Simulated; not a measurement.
Total energies of HfCp2(CN)2 (C12H10HfN2) from the program at PBE0-D4/def2-TZVP, gas phase (1 Eh = 27.2114 eV = 2625.5 kJ/mol). The reference geometry is relaxed at PBE-D4/def2-SVP.

```csv
atom,x (Å),y (Å),z (Å)
Hf1,-0.173,-0.266,-0.259
C2,1.759,1.325,-0.091
C3,1.178,1.540,-1.375
C4,1.384,0.359,-2.155
C5,2.086,-0.584,-1.353
C6,2.305,0.005,-0.069
H7,1.792,2.051,0.731
H8,0.658,2.446,-1.710
H9,1.042,0.207,-3.186
H10,2.391,-1.592,-1.657
H11,2.822,-0.470,0.775
C12,-0.314,0.250,2.177
C13,-0.971,-1.005,2.027
C14,-2.147,-0.795,1.245
C15,-2.234,0.594,0.935
C16,-1.094,1.242,1.496
H17,0.611,0.429,2.740
H18,-0.627,-1.968,2.420
H19,-2.852,-1.573,0.924
H20,-3.027,1.073,0.350
H21,-0.875,2.316,1.445
C22,-1.612,0.172,-1.914
N23,-2.364,0.391,-2.796
C24,0.077,-2.486,-0.332
N25,0.187,-3.661,-0.369
```

```
                 state                    geometry  energy (Eh)
      charge 0 singlet                   reference   -620.43193
      charge 1 doublet                   reference   -620.09164
     charge -1 doublet                   reference   -620.48522
     charge -1 doublet  relaxed at PBE-D4/def2-SVP   -620.48871
free Hf atom (triplet)                           –    -47.84253
 free C atom (triplet)                           –    -37.80537
 free H atom (doublet)                           –     -0.50104
 free N atom (quartet)                           –    -54.54382
```

In the def2 sets Hf takes a core potential; there is no spin–orbit coupling. Single mean-field runs in def2-TZVP are fitted with def2-universal-jkfit.

Question: Work out the vertical ionisation energy to the doublet.

Answer: E(charge 1 doublet) − E(charge 0 singlet) = -620.09164 − (-620.43193) = 0.34029 Eh = 9.26 eV. For comparison, −ε of the highest occupied level is 7.78 eV at this level, 1.48 eV less.

Question: Work out the vertical electron affinity, to the doublet.

Answer: E(charge 0 singlet) − E(charge -1 doublet) = -620.43193 − (-620.48522) = 0.05329 Eh = 1.45 eV. The basis lacks diffuse functions, which makes affinities too small.

Question: Give the fundamental gap IE − EA, the Mulliken electronegativity (IE + EA)/2 and the hardness (IE − EA)/2.

Answer: From the values in Eh: IE − EA = 0.34029 − 0.05329 = 0.28700 Eh = 7.81 eV; (IE + EA)/2 = 5.35 eV; (IE − EA)/2 = 3.90 eV. The HOMO–LUMO gap of the same run is 5.00 eV, 2.81 eV smaller than the fundamental gap.

Question: How much does the charge -1 doublet relax, and what is the adiabatic electron affinity?

Answer: Relaxation: -620.48522 − (-620.48871) = 0.00349 Eh = 0.09 eV. Adiabatic electron affinity: 0.05678 Eh = 1.55 eV, without zero-point energy. 

Question: What is the binding energy per atom against free atoms?

Answer: Atoms: 1 × (-47.84253) + 12 × (-37.80537) + 10 × (-0.50104) + 2 × (-54.54382) = -615.60501 Eh. Binding: -615.60501 − (-620.43193) = 4.82692 Eh = 131.35 eV, or 5.25 eV for each of 25 atoms (no zero-point energy, no counterpoise term).

Cost: 4 timed runs behind this (PBE0-D4/def2-TZVP single point; inputs of 25 atoms) needed 2.6 to 6 s of wall time each, on one NVIDIA H100 GPU, with 2 threads of AMD EPYC 7R13. Launch command: `dft run in.yaml --threads 2 --pin off --events-out ev --progress --plain --max-ram 22528MiB --backend cuda --devices 0, --max-vram 18GiB`. The hosts and some GPUs were shared, and the program was a development build.
